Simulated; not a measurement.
Reactions of CH₇NSiZn (`C[SiH2][Zn][NH2]`).

Calculated with an electronic-structure code (gas phase, PBE0-D4/def2-TZVP geometries, no zero-point term in ΔE). CCSD(T)/CBS adds triple-zeta CCSD(T) − MP2 to the extrapolated MP2 energy (def2 sets, frozen cores). This one scheme is used for every species, atoms too. DFT in def2-TZVPP. No spin–orbit coupling; open shells (•) take unrestricted orbitals. Spin–orbit coupling would lower the free atoms: a little for C, Si. Bonds to Zn are less sure, by a few kJ/mol each and by 10 to 20 or more in all where they break to atoms, as the def2 sets lack core-valence functions. Scalar relativity is left out up to krypton. One conformer a species, not always the lowest.

```json
{"reaction": "`C[SiH2][Zn][NH2]` + ethane → `C[CH2][Zn][NH2]` + `C[SiH3]`", "B2PLYP (kJ/mol)": "51", "ωB97M-V (kJ/mol)": "53", "CCSD(T)/CBS(def2) (kJ/mol)": "51"}
{"reaction": "`C[SiH2][Zn][NH2]` → C• + 7 H• + N• + Si• + Zn (atom)", "B2PLYP (kJ/mol)": "3364", "ωB97M-V (kJ/mol)": "3418", "CCSD(T)/CBS(def2) (kJ/mol)": "3410"}
{"reaction": "`C[SiH2][Zn][NH2]` + `OCF` → `[NH2][Zn][O]CF` + `C[SiH3]`", "B2PLYP (kJ/mol)": "-33", "ωB97M-V (kJ/mol)": "-27", "CCSD(T)/CBS(def2) (kJ/mol)": "-33"}
{"reaction": "`C[SiH2][Zn][NH2]` + silanol → `[NH2][Zn][O][SiH3]` + `C[SiH3]`", "B2PLYP (kJ/mol)": "-44", "ωB97M-V (kJ/mol)": "-35", "CCSD(T)/CBS(def2) (kJ/mol)": "-43"}
{"reaction": "`C[SiH2][Zn][NH2]` + `C[NH][AlH2]` → `C[SiH2][N](C)[AlH2]` + `[NH2][ZnH]`", "B2PLYP (kJ/mol)": "-29", "ωB97M-V (kJ/mol)": "-35", "CCSD(T)/CBS(def2) (kJ/mol)": "-32"}
```

Largest T1 diagnostic: 0.017, for Zn (atom).

Wall-clock times of runs on species here (5 to 15 atoms): PBE0-D4/def2-TZVPP single point (11 runs), 0.65 to 7.5 s each on 2 to 4 threads; PBE0-D4/def2-TZVP vibrational analysis (10 runs), 18 s to 4.9 min each on 2 to 4 threads, plus one NVIDIA H100 GPU for one of the runs. They ran on various AMD EPYC, Arm Neoverse and Intel Xeon processors (where recorded). Some hosts and some GPUs were shared, and the program was a development build.
